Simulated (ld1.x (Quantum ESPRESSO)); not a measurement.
## PBE TM dataset for Po, fully relativistic all-electron reference.

- Element: Po
- Generator: ld1.x (Quantum ESPRESSO) 7.5
- Type: norm-conserving Troullier–Martins (Kleinman–Bylander form)
- Functional: PBE
- Relativity: fully relativistic
- Frozen core: [Kr] 4d10 4f14 5s2
- Valence charge: 22
- Reference configuration: 5p6 5d10 6s2 6p2.5 (charge +1.5)
- Partial waves: 5p (bound): rc 1.50 bohr; 5d (bound): rc 1.55 bohr; 6s (bound): rc 1.80 bohr
- Local potential: the s channel
- Core correction: Bessel-smoothed model core inside 0.90 bohr

Open shells are filled in proportion to 2j + 1 (rel_dist='average').

Occupied shells without a wave of their own: 6p. They enter only through the test configuration that unscreens the potential, and ld1.x also counts them in the model core charge.

All-electron outer shells of the reference configuration (PBE, scalar-relativistic, ld1.x):

```json
{"shell": "5s", "level (eV)": "-185.25", "outermost node (bohr)": "0.43", "outermost maximum (bohr)": "0.76"}
{"shell": "5p", "level (eV)": "-119.52", "outermost node (bohr)": "0.47", "outermost maximum (bohr)": "0.83"}
{"shell": "5d", "level (eV)": "-46.49", "outermost node (bohr)": "0.50", "outermost maximum (bohr)": "0.99"}
{"shell": "6s", "level (eV)": "-29.38", "outermost node (bohr)": "0.96", "outermost maximum (bohr)": "1.77"}
{"shell": "6p", "level (eV)": "-16.97", "outermost node (bohr)": "1.10", "outermost maximum (bohr)": "2.21"}
```

What the tests gave:

| Quantity | Value |
| --- | --- |
| Cutoffs needed | 70 Ry and 110 Ry (the cutoffs (Ry, on a coarse ladder) from which the occupation-weighted sum of valence levels, in a spherical-Bessel basis at the reference potential, stays within 10 and 1 mRy of its value at 400 Ry) |
| Ghost test | no extra level below or beside the all-electron valence levels (p1/2, p3/2, d3/2, d5/2, s, f tested) (spherical-Bessel basis up to 400 Ry, 20 bohr box) |
| Largest excitation error | -5769 meV (all-electron minus pseudo) for 5p6 5d10 6s1 6p5, out of 7 test configurations |

The potential misses its own reference levels by up to 3.8 eV, so it is not fit for use. ld1.x takes every shell without a wave as core, so the model core holds the 6p electrons as well and exchange and correlation see them twice. This cancels in the reference configuration, but the file is broken for other ones, and its errors say nothing about a proper core correction.

Generation and tests took about 3.1 s on one core of a shared server CPU.
